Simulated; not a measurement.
Reactions of C₄H₁₀ (`CCCC`).

Computed with an electronic-structure code on PBE0-D4/def2-TZVP structures; ΔE is electronic, products minus reactants. CCSD(T)/CBS adds triple-zeta CCSD(T) − MP2 to the extrapolated MP2 energy (def2 sets, frozen cores). This one scheme is used for every species. Elements past krypton have def2 core potentials. For Br, Ge, In outer-core shells are correlated without core-valence functions, which leaves a few kJ/mol of doubt a bond. Scalar relativity is left out up to krypton. Each species was taken in one conformer, which may not be the lowest.

Task: Order these by ΔE at CCSD(T)/CBS, lowest first. (Estimate.)
A. `CCCC` + `[NH2][GeH]` → `C[CH2][Ge][NH2]` + ethane
B. `CCCC` + `[OH][In]([OH])[Br]` → `C[O][In]([OH])[Br]` + propane
C. `CCCC` + `C1CCCCC1` → `CCCC1CCCCC1` + CH₄

Result: C (-8.3 kcal/mol), A (-5.8 kcal/mol), B (+15.0 kcal/mol).

Largest T1 diagnostic: 0.015, for `[NH2][GeH]`.

Wall times of runs on species here: PBE0-D4/def2-TZVP vibrational analysis (6 runs), 1.7 s to 3.1 min each. They ran on 2 to 4 threads of Intel Xeon 6975P-C (where recorded). Some shared hosts; development build.
